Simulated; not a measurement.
## Nudged elastic band run: AlBH5NO

The input (input.yaml):

```yaml
crystal:
  periodic: [false, false, false]
  atoms:
    - { symbol: "N", position_ang: [0.177363, 1.448426, -1.26219] }
    - { symbol: B, position_ang: [0.766305, 0.585411, -0.30582] }
    - { symbol: O, position_ang: [0.028662, -0.375691, 0.343003] }
    - { symbol: Al, position_ang: [-0.694691, -1.63499, 1.255399] }
    - { symbol: H, position_ang: [-0.809388, 1.410969, -1.521611] }
    - { symbol: H, position_ang: [0.709813, 2.165979, -1.751188] }
    - { symbol: H, position_ang: [1.960607, 0.713291, -0.064706] }
    - { symbol: H, position_ang: [-0.699531, -3.103633, 0.629708] }
    - { symbol: H, position_ang: [-1.35034, -1.255962, 2.660305] }
basis:
  gaussian: { orbitals: def2-SVP }
hamiltonian:
  xc: revpbe
neb:
  order_check: false
  images: 5
  f_tol: 0.05
  max_iterations: 60
  spring: 0.5
  final_atoms:
    - { symbol: "N", position_ang: [0.48403906, 1.64037836, -0.89287161] }
    - { symbol: B, position_ang: [0.22452232, 0.24919326, -0.95243532] }
    - { symbol: O, position_ang: [-0.10655672, -0.46713783, 0.17288358] }
    - { symbol: Al, position_ang: [-0.53920323, -1.53967947, 1.43887962] }
    - { symbol: H, position_ang: [0.73269557, 2.18461988, -1.7170022] }
    - { symbol: H, position_ang: [0.44282178, 2.18430985, -0.02967534] }
    - { symbol: H, position_ang: [0.30450273, -0.31162931, -2.03931082] }
    - { symbol: H, position_ang: [0.63690112, -2.27171787, 2.2319324] }
    - { symbol: H, position_ang: [-2.09092264, -1.71453687, 1.7704997] }
  initial_path:
    images:
      - { positions_ang: [[0.177363, 1.448426, -1.26219], [0.766305, 0.585411, -0.30582], [0.028662, -0.375691, 0.343003], [-0.694691, -1.63499, 1.255399], [-0.809388, 1.410969, -1.521611], [0.709813, 2.165979, -1.751188], [1.960607, 0.713291, -0.064706], [-0.699531, -3.103633, 0.629708], [-1.35034, -1.255962, 2.660305]] }
      - { positions_ang: [[0.15587658, 1.47725286, -1.10482406], [0.69004172, 0.43272281, -0.4575487], [-0.13287036, -0.57399525, -0.01464027], [-0.63787459, -1.5512284, 1.18985116], [-0.5478758, 1.57023031, -1.62267831], [0.47640038, 2.10257592, -1.10629579], [1.88079409, 0.44278706, -0.33050809], [-0.33137877, -2.89338113, 0.98933696], [-1.46431326, -1.05316419, 2.4402071]] }
      - { positions_ang: [[0.13439017, 1.50607973, -0.94745812], [0.61377844, 0.28003463, -0.60927739], [-0.29440273, -0.77229949, -0.37228354], [-0.58105818, -1.4674668, 1.12430332], [-0.28636361, 1.72949161, -1.72374563], [0.24298777, 2.03917285, -0.46140357], [1.80098119, 0.17228313, -0.59631019], [0.03677347, -2.68312926, 1.34896592], [-1.57828651, -0.85036639, 2.2201092]] }
      - { positions_ang: [[0.11290375, 1.53490659, -0.79009219], [0.53751517, 0.12734644, -0.76100609], [-0.45593509, -0.97060374, -0.72992681], [-0.52424177, -1.3837052, 1.05875548], [-0.02485141, 1.88875292, -1.82481294], [0.00957515, 1.97576977, 0.18348864], [1.72116828, -0.09822081, -0.86211228], [0.4049257, -2.47287739, 1.70859488], [-1.69225977, -0.64756858, 2.0000113]] }
      - { positions_ang: [[0.23661552, 1.57006384, -0.82435199], [0.43318422, 0.16796205, -0.82481583], [-0.33947563, -0.80278177, -0.42899001], [-0.52922892, -1.43569662, 1.18546353], [0.22766425, 1.98737524, -1.78887603], [0.15399069, 2.04528313, 0.11243398], [1.24894643, -0.16935698, -1.25451179], [0.48225084, -2.40582422, 1.88304072], [-1.82514739, -1.00322468, 1.92350744]] }
      - { positions_ang: [[0.36032729, 1.6052211, -0.8586118], [0.32885327, 0.20857765, -0.88862558], [-0.22301618, -0.6349598, -0.12805322], [-0.53421608, -1.48768805, 1.31217157], [0.48017991, 2.08599756, -1.75293912], [0.29840624, 2.11479649, 0.04137932], [0.77672458, -0.24049314, -1.64691131], [0.55957598, -2.33877104, 2.05748656], [-1.95803502, -1.35888077, 1.84700357]] }
      - { positions_ang: [[0.48403906, 1.64037836, -0.89287161], [0.22452232, 0.24919326, -0.95243532], [-0.10655672, -0.46713783, 0.17288358], [-0.53920323, -1.53967947, 1.43887962], [0.73269557, 2.18461988, -1.7170022], [0.44282178, 2.18430985, -0.02967534], [0.30450273, -0.31162931, -2.03931082], [0.63690112, -2.27171787, 2.2319324], [-2.09092264, -1.71453687, 1.7704997]] }
```

Launched with:

```bash
$ dft run input.yaml --threads 1 --pin off --max-ram 2048MiB --backend cpu --events-out ev --progress --plain --runs-dir out
```

Output, in part (warnings, iteration lines, the closing report on the highest movable image, with atoms numbered from 0):

```
NEB end point (image 0): max|allowed force component| = 6.731e-3 eV/Å (the criterion of neb.relax_end_points is 1.000e-2)
NEB end point (image 6): max|allowed force component| = 1.198e-2 eV/Å (the criterion of neb.relax_end_points is 1.000e-2)
NEB iter   1: max|band force component| = 3.774e1 eV/Å  barrier→ = 6.5159 eV  barrier← = 6.5159 eV  Δτ_max = 0.1999 Å  (180 SCF iters)
NEB iter   2: max|band force component| = 6.753e0 eV/Å  barrier→ = 1.7313 eV  barrier← = 1.7313 eV  Δτ_max = 0.2000 Å  (160 SCF iters)
NEB iter   3: max|band force component| = 4.090e0 eV/Å  barrier→ = 1.5499 eV  barrier← = 1.5499 eV  Δτ_max = 0.2000 Å  (150 SCF iters)
NEB iter   4: max|band force component| = 1.846e0 eV/Å  barrier→ = 1.3967 eV  barrier← = 1.3967 eV  Δτ_max = 0.2000 Å  (146 SCF iters)
NEB iter   5: max|band force component| = 1.002e0 eV/Å  barrier→ = 1.1798 eV  barrier← = 1.1798 eV  Δτ_max = 0.2000 Å  (146 SCF iters)
NEB iter   6: max|band force component| = 7.500e-1 eV/Å  barrier→ = 1.0933 eV  barrier← = 1.0933 eV  Δτ_max = 0.2000 Å  (142 SCF iters)
NEB iter   7: max|band force component| = 4.708e-1 eV/Å  barrier→ = 1.0231 eV  barrier← = 1.0231 eV  CI = image 3  Δτ_max = 0.1995 Å  (143 SCF iters)
NEB iter   8: max|band force component| = 5.241e-1 eV/Å  barrier→ = 1.0265 eV  barrier← = 1.0265 eV  CI = image 3  Δτ_max = 0.1014 Å  (154 SCF iters)
NEB iter   9: max|band force component| = 2.851e-1 eV/Å  barrier→ = 1.0089 eV  barrier← = 1.0088 eV  CI = image 3  Δτ_max = 0.1011 Å  (136 SCF iters)
NEB iter  10: max|band force component| = 1.814e-1 eV/Å  barrier→ = 0.9968 eV  barrier← = 0.9968 eV  CI = image 3  Δτ_max = 0.1003 Å  (137 SCF iters)
NEB iter  11: max|band force component| = 3.307e-1 eV/Å  barrier→ = 0.9850 eV  barrier← = 0.9850 eV  CI = image 3  Δτ_max = 0.0504 Å  (138 SCF iters)
NEB iter  12: max|band force component| = 3.358e-1 eV/Å  barrier→ = 0.9797 eV  barrier← = 0.9797 eV  CI = image 3  Δτ_max = 0.0252 Å  (141 SCF iters)
NEB iter  13: max|band force component| = 1.977e-1 eV/Å  barrier→ = 0.9772 eV  barrier← = 0.9772 eV  CI = image 3  Δτ_max = 0.0250 Å  (139 SCF iters)
NEB iter  14: max|band force component| = 9.807e-2 eV/Å  barrier→ = 0.9747 eV  barrier← = 0.9747 eV  CI = image 3  Δτ_max = 0.0500 Å  (140 SCF iters)
NEB iter  15: max|band force component| = 7.558e-2 eV/Å  barrier→ = 0.9699 eV  barrier← = 0.9699 eV  CI = image 3  Δτ_max = 0.0500 Å  (139 SCF iters)
NEB iter  16: max|band force component| = 1.018e-1 eV/Å  barrier→ = 0.9651 eV  barrier← = 0.9651 eV  CI = image 3  Δτ_max = 0.0250 Å  (139 SCF iters)
NEB iter  17: max|band force component| = 6.929e-2 eV/Å  barrier→ = 0.9627 eV  barrier← = 0.9627 eV  CI = image 3  Δτ_max = 0.0250 Å  (140 SCF iters)
NEB iter  18: max|band force component| = 8.922e-2 eV/Å  barrier→ = 0.9603 eV  barrier← = 0.9603 eV  CI = image 3  Δτ_max = 0.0125 Å  (139 SCF iters)
NEB iter  19: max|band force component| = 4.547e-2 eV/Å  barrier→ = 0.9591 eV  barrier← = 0.9591 eV  CI = image 3  Δτ_max = 0.0125 Å  (142 SCF iters)
NEB iter  20: max|band force component| = 4.547e-2 eV/Å  barrier→ = 0.9580 eV  barrier← = 0.9579 eV  CI = image 3  Δτ_max = 0.0250 Å  (28 SCF iters)
NEB iter  21: max|band force component| = 5.974e-2 eV/Å  barrier→ = 0.9555 eV  barrier← = 0.9555 eV  CI = image 3  Δτ_max = 0.0501 Å  (28 SCF iters)
NEB iter  22: max|band force component| = 1.174e-1 eV/Å  barrier→ = 0.9510 eV  barrier← = 0.9510 eV  CI = image 3  Δτ_max = 0.0252 Å  (137 SCF iters)
NEB iter  23: max|band force component| = 6.590e-2 eV/Å  barrier→ = 0.9486 eV  barrier← = 0.9486 eV  CI = image 3  Δτ_max = 0.0250 Å  (140 SCF iters)
NEB iter  24: max|band force component| = 7.494e-2 eV/Å  barrier→ = 0.9463 eV  barrier← = 0.9463 eV  CI = image 3  Δτ_max = 0.0125 Å  (139 SCF iters)
NEB iter  25: max|band force component| = 7.419e-2 eV/Å  barrier→ = 0.9452 eV  barrier← = 0.9452 eV  CI = image 3  Δτ_max = 0.0125 Å  (142 SCF iters)
NEB iter  26: max|band force component| = 7.518e-2 eV/Å  barrier→ = 0.9441 eV  barrier← = 0.9440 eV  CI = image 3  Δτ_max = 0.0250 Å  (141 SCF iters)
NEB iter  27: max|band force component| = 7.702e-2 eV/Å  barrier→ = 0.9418 eV  barrier← = 0.9418 eV  CI = image 3  Δτ_max = 0.0500 Å  (139 SCF iters)
NEB iter  28: max|band force component| = 7.878e-2 eV/Å  barrier→ = 0.9375 eV  barrier← = 0.9375 eV  CI = image 3  Δτ_max = 0.0251 Å  (136 SCF iters)
NEB iter  29: max|band force component| = 8.086e-2 eV/Å  barrier→ = 0.9354 eV  barrier← = 0.9354 eV  CI = image 3  Δτ_max = 0.0250 Å  (140 SCF iters)
NEB iter  30: max|band force component| = 1.160e-1 eV/Å  barrier→ = 0.9334 eV  barrier← = 0.9334 eV  CI = image 3  Δτ_max = 0.0125 Å  (139 SCF iters)
NEB iter  31: max|band force component| = 8.288e-2 eV/Å  barrier→ = 0.9323 eV  barrier← = 0.9323 eV  CI = image 3  Δτ_max = 0.0250 Å  (134 SCF iters)
NEB iter  32: max|band force component| = 8.572e-2 eV/Å  barrier→ = 0.9304 eV  barrier← = 0.9304 eV  CI = image 3  Δτ_max = 0.0125 Å  (133 SCF iters)
NEB iter  33: max|band force component| = 8.220e-2 eV/Å  barrier→ = 0.9294 eV  barrier← = 0.9294 eV  CI = image 3  Δτ_max = 0.0125 Å  (133 SCF iters)
NEB iter  34: max|band force component| = 7.820e-2 eV/Å  barrier→ = 0.9285 eV  barrier← = 0.9285 eV  CI = image 3  Δτ_max = 0.0250 Å  (126 SCF iters)
NEB iter  35: max|band force component| = 8.600e-2 eV/Å  barrier→ = 0.9266 eV  barrier← = 0.9266 eV  CI = image 3  Δτ_max = 0.0500 Å  (131 SCF iters)
NEB iter  36: max|band force component| = 7.792e-2 eV/Å  barrier→ = 0.9231 eV  barrier← = 0.9231 eV  CI = image 3  Δτ_max = 0.0999 Å  (130 SCF iters)
NEB iter  37: max|band force component| = 9.008e-2 eV/Å  barrier→ = 0.9169 eV  barrier← = 0.9169 eV  CI = image 3  Δτ_max = 0.0998 Å  (130 SCF iters)
NEB iter  38: max|band force component| = 1.008e-1 eV/Å  barrier→ = 0.9137 eV  barrier← = 0.9137 eV  CI = image 3  Δτ_max = 0.0500 Å  (137 SCF iters)
NEB iter  39: max|band force component| = 1.037e-1 eV/Å  barrier→ = 0.9111 eV  barrier← = 0.9111 eV  CI = image 3  Δτ_max = 0.0250 Å  (137 SCF iters)
NEB iter  40: max|band force component| = 1.059e-1 eV/Å  barrier→ = 0.9101 eV  barrier← = 0.9101 eV  CI = image 3  Δτ_max = 0.0125 Å  (140 SCF iters)
NEB iter  41: max|band force component| = 6.784e-2 eV/Å  barrier→ = 0.9096 eV  barrier← = 0.9096 eV  CI = image 3  Δτ_max = 0.0125 Å  (141 SCF iters)
NEB iter  42: max|band force component| = 6.283e-2 eV/Å  barrier→ = 0.9089 eV  barrier← = 0.9089 eV  CI = image 3  Δτ_max = 0.0251 Å  (133 SCF iters)
NEB iter  43: max|band force component| = 6.252e-2 eV/Å  barrier→ = 0.9074 eV  barrier← = 0.9074 eV  CI = image 3  Δτ_max = 0.0495 Å  (138 SCF iters)
NEB iter  44: max|band force component| = 5.657e-2 eV/Å  barrier→ = 0.9061 eV  barrier← = 0.9061 eV  CI = image 3  Δτ_max = 0.0365 Å  (140 SCF iters)
NEB iter  45: max|band force component| = 7.593e-2 eV/Å  barrier→ = 0.9049 eV  barrier← = 0.9049 eV  CI = image 3  Δτ_max = 0.0183 Å  (140 SCF iters)
NEB iter  46: max|band force component| = 7.732e-2 eV/Å  barrier→ = 0.9047 eV  barrier← = 0.9047 eV  CI = image 3  Δτ_max = 0.0091 Å  (132 SCF iters)
NEB iter  47: max|band force component| = 5.316e-2 eV/Å  barrier→ = 0.9042 eV  barrier← = 0.9042 eV  CI = image 3  Δτ_max = 0.0091 Å  (143 SCF iters)
NEB iter  48: max|band force component| = 5.534e-2 eV/Å  barrier→ = 0.9040 eV  barrier← = 0.9040 eV  CI = image 3  Δτ_max = 0.0046 Å  (135 SCF iters)
NEB iter  49: max|band force component| = 1.570e-2 eV/Å  barrier→ = 0.9039 eV  barrier← = 0.9039 eV  CI = image 3  Δτ_max = 0.0000 Å  (253 SCF iters)
Total energy: -10886.01585385 eV, -400.0537038223 hartree
Atom 0 at     0.331201     1.586717    -1.316226 Å, force    -0.001088     0.002638     0.001148 eV/Å
Atom 1 at     0.879747     0.554786    -0.404371 Å, force    -0.007308     0.002274    -0.006422 eV/Å
Atom 2 at     0.096042    -0.330658     0.275760 Å, force     0.014330    -0.003783     0.006598 eV/Å
Atom 3 at    -0.673957    -1.542844     1.238419 Å, force    -0.005517     0.000406    -0.001193 eV/Å
Atom 4 at    -0.247801     1.131221    -2.039676 Å, force    -0.000334    -0.000464     0.001897 eV/Å
Atom 5 at    -0.347983     2.171397    -0.803370 Å, force     0.001556    -0.002538    -0.000571 eV/Å
Atom 6 at     2.092305     0.469730    -0.235301 Å, force     0.000105     0.000317    -0.000519 eV/Å
Atom 7 at    -0.950368    -2.950844     0.546548 Å, force     0.000171     0.000471    -0.000241 eV/Å
Atom 8 at    -1.090384    -1.135705     2.721117 Å, force    -0.001914     0.000679    -0.000697 eV/Å
Dipole moment:    -0.382754    -0.175660     0.117341 e Å
```

The forces met the threshold. The band force fell under the threshold earlier too, but the program's further tests of the path sent the band on. Beside the main top the profile has a ripple of under 15 meV (maxima at images 3, 5), which may be a very shallow well or noise. Another band between the same ends (5 images) ends at a top of the same energy, where a vibrational analysis finds 1 clearly imaginary mode.

Final band (atoms are numbered from 1 in the order of the input):

| image | path coordinate (Å) | energy (kJ/mol) | height of N1 over the plane of its neighbours (Å) |
| --- | --- | --- | --- |
| 0 | 0.00 | 0.0 | 0.00 |
| 1 | 0.75 | 4.7 | 0.05 |
| 2 | 1.49 | 51.9 | 0.30 |
| 3 | 2.23 | 87.2 | 0.42 |
| 4 | 4.12 | 2.5 | -0.01 |
| 5 | 6.02 | 3.4 | 0.00 |
| 6 | 7.91 | 0.0 | 0.00 |

Time of the run: 7.3 min on 1 thread of Arm Neoverse V2, on a shared host, peak memory 0.11 GiB.
